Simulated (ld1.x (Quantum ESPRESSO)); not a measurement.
**Varying the TM potential for Ac (Z = 89)**

Base potential:

actinium (Ac), norm-conserving Troullier–Martins (Kleinman–Bylander form), made with ld1.x (Quantum ESPRESSO) 7.5 (PBE, fully relativistic). Core [Xe] 4f14 5d10, reference 5f0 6s2 6p6 6d1 7s0 7p0 (charge +2). Waves: 6p (bound): rc 2.85 bohr; 6d (bound): rc 4.20 bohr; 5f (bound, empty): rc 2.15 bohr; 6s (bound): rc 2.40 bohr. Local part: the s channel. Core correction: a·sin(br)/r model core inside 1.15 bohr.

Open shells are filled in proportion to 2j + 1 (rel_dist='average').

All-electron outer shells of the reference configuration (PBE, scalar-relativistic, ld1.x):

| shell | level (eV) | outermost node (bohr) | outermost maximum (bohr) |
| --- | --- | --- | --- |
| 5p | -187.74 | 0.43 | 0.75 |
| 5d | -92.71 | 0.45 | 0.86 |
| 6s | -53.08 | 0.83 | 1.45 |
| 6p | -32.49 | 0.95 | 1.75 |
| 7s | -13.92 | 1.88 | 3.44 |
| 6d | -13.36 | 1.17 | 2.49 |
| 5f | -12.13 | 0.47 | 1.25 |
| 7p | -9.64 | 2.32 | 4.37 |

Cutoffs, loose and tight: the cutoffs (Ry, on a coarse ladder) from which the occupation-weighted sum of valence levels, in a spherical-Bessel basis at the reference potential, stays within 10 and 1 mRy of its value at 400 Ry. They do not see the model core or the augmentation charge, which bear on the density cutoff. Test errors are all-electron minus pseudo excitation energies from the reference, over the configurations 5f0 6s2 6p6 6d1 7s2 7p0; 5f0 6s2 6p6 6d1 7s1 7p0; 5f0 6s2 6p6 6d0 7s0 7p0; 5f1 6s2 6p6 6d0 7s2 7p0; 5f0 6s2 6p6 6d2 7s0 7p0; 5f0 6s2 6p6 6d1 7s0 7p2; 5f0 6s2 6p5 6d1 7s2 7p0. A dash means not determined; rows that change the core or the reference have their own tests. The largest error is taken over the tests solved by every variant that gives reliable tests at all: 5f0 6s2 6p6 6d0 7s0 7p0; 5f0 6s2 6p6 6d1 7s0 7p2; 5f0 6s2 6p6 6d1 7s1 7p0; 5f0 6s2 6p6 6d2 7s0 7p0.

A true bound ghost makes a file unfit for plane-wave use even where its test errors are small: the radial tests pick states by their node count and pass the ghost by. Where a test does run into it, the solver fails or the error is huge.

Cutoffs are not given where the Bessel-basis levels miss the radial ones by over 6 mRy, ghosts where they miss by over 20 mRy; a channel whose overlap is not positive is not tested.

| change | outcome | cutoff, loose | cutoff, tight | bound ghosts | largest test error (meV) |
| --- | --- | --- | --- | --- | --- |
| base | generated | – | – | s (extra level of the local part) | -10125 |
| wave 6p (bound): rc 2.85 bohr becomes 6p (bound): rc 1.92 bohr | generated | – | – | s (extra level of the local part) | -10126 |
| wave 6p (bound): rc 2.85 bohr becomes 6p (bound): rc 2.14 bohr | generated | – | – | s (extra level of the local part) | -10126 |
| wave 6p (bound): rc 2.85 bohr becomes 6p (bound): rc 2.46 bohr | generated | – | – | s (extra level of the local part) | -10126 |
| wave 6p (bound): rc 2.85 bohr becomes 6p (bound): rc 2.76 bohr | generated | – | – | s (extra level of the local part) | -10125 |
| wave 6p (bound): rc 2.85 bohr becomes 6p (bound): rc 3.04 bohr | generated | – | – | s (extra level of the local part) | -10125 |
| wave 6p (bound): rc 2.85 bohr becomes 6p (bound): rc 3.42 bohr | generated | – | – | s (extra level of the local part) | -10125 |
| wave 6p (bound): rc 2.85 bohr becomes 6p (bound): rc 3.68 bohr | generated | – | – | s (extra level of the local part) | -10125 |
| wave 6p (bound): rc 2.85 bohr becomes 6p (bound): rc 4.02 bohr | generated | 21 Ry | 35 Ry | s (extra level of the local part) | -10125 |
| wave 6p (bound): rc 2.85 bohr becomes 6p (bound): rc 4.26 bohr | generated | 21 Ry | 35 Ry | s (extra level of the local part) | -10125 |

Reading the sweep of the p radius (base included, trends over the rows without a ghost): Bound ghosts are found at 1.92, 2.14, 2.46, 2.76, 2.85, 3.04, 3.42, 3.68, 4.02, 4.26 bohr. Every judged row has one, so this setting neither creates nor removes them.

Timing: 10 timed runs behind this took 5.5 to 17 s of wall time each (median 7.6 s), on one thread (processor not recorded).
